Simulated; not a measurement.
Program: an electronic-structure code. Geometries: PBE0-D4/def2-TZVP. ΔE: electronic, gas phase. CCSD(T)/CBS adds triple-zeta CCSD(T) − MP2 to the extrapolated MP2 energy (def2 sets, frozen cores). This one scheme is used for every species. DFT in def2-TZVPP. B3LYP here is the variant with VWN-RPA as its local correlation; programs differ in this. For Se outer-core shells are correlated without core-valence functions, which leaves a few kJ/mol of doubt a bond. Scalar relativity is left out up to krypton. Each species was taken in one conformer, which may not be the lowest.

`[SiH3]B(Cl)[SeH]` + `BC` → `B[SeH]` + `CB([SiH3])Cl`  (redistribution)

`[SiH3]B(Cl)[SeH]`:

Z-matrix (Å, degrees):
```
Si
B 1 2.012
H 1 1.488 2 109.8
H 1 1.489 2 111.3 3 120.6
H 1 1.488 2 109.7 3 -118.9
Cl 2 1.754 1 119.6 3 59.5
Se 2 1.920 1 123.9 3 -120.5
H 7 1.469 2 95.4 1 0.1
```

`BC`:

Z-matrix (Å, degrees):
```
C
B 1 1.548
H 1 1.091 2 115.2
H 1 1.105 2 103.3 3 -114.8
H 1 1.091 2 115.2 3 130.4
H 2 1.199 1 120.9 3 -157.0
H 2 1.199 1 120.9 3 26.7
```

`B[SeH]`:

```xyz
5

B     0.287    0.439   -0.363
Se   -0.622   -1.202   -0.070
H     0.534    1.173    0.540
H     0.585    0.671   -1.493
H    -0.784   -1.080    1.386
```

`CB([SiH3])Cl`:

Z-matrix (Å, degrees):
```
C
B 1 1.552
H 1 1.095 2 111.1
H 1 1.099 2 107.6 3 -114.2
H 1 1.091 2 114.7 3 125.2
Si 2 2.026 1 124.7 3 45.7
Cl 2 1.759 1 119.5 3 -134.8
H 6 1.490 2 108.9 1 -113.3
H 6 1.489 2 110.6 1 128.1
H 6 1.490 2 112.4 1 6.5
```

Question: Is it downhill or uphill in electronic energy at CCSD(T)/CBS, and by how much? (Estimate.)

Answer: Computed: Downhill: ΔE = -15.2 kJ/mol.

Question: What do these levels give: PBE0, B3LYP, MP2/def2-TZVPP, SCS-MP2/def2-TZVPP, HF/def2-QZVPP, CCSD/CBS(def2)? (Estimate.)

Answer: the program gave: PBE0 -17.4, B3LYP -18.2, MP2/def2-TZVPP -12.7, SCS-MP2/def2-TZVPP -13.5, HF/def2-QZVPP -18.1, CCSD/CBS(def2) -15.8 kJ/mol.

Largest T1 diagnostic among the species: 0.013.

Wall times of runs on species here (5 to 10 atoms): PBE0-D4/def2-TZVPP single point (4 runs), 1.2 to 6.5 s each on 2 to 4 threads; MP2/def2-QZVPP single point (2 runs), 18 to 53 s each on 2 to 4 threads; PBE0-D4/def2-TZVP vibrational analysis (3 runs), 31 s to 7.9 min each on 2 threads; CCSD(T)/def2-QZVPP single point (2 runs), 6.5 s to 3.2 min each on 2 threads, plus one NVIDIA H100 GPU for one of the runs. The processor was Arm Neoverse V1 (where recorded). Some hosts and some GPUs were shared with other jobs. The program was a development build.
